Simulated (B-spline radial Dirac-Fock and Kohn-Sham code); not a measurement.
Level of theory: Dirac-Fock energy differences between relaxed states, corrected for Breit and QED terms; a radial B-spline solver. Free atoms and ions in their tabulated ground configurations, energies from the vacuum level.

Problem. Order these levels by binding energy, lowest first.
A. Dy⁺ 3d5/2
B. Er⁴⁺ 3p1/2
C. Pb⁺ 3d5/2
D. Dy⁷⁺ 3d5/2
E. Bh⁷⁺ 4p3/2
F. Lu²⁺ 3p1/2

Solution. A (1305.0 eV), D (1407.0 eV), E (1843.0 eV), B (2071.4 eV), F (2293.7 eV), C (2500.3 eV).

Values without a named source are computed, but for edge energies of neutral atoms, which are taken from tables.
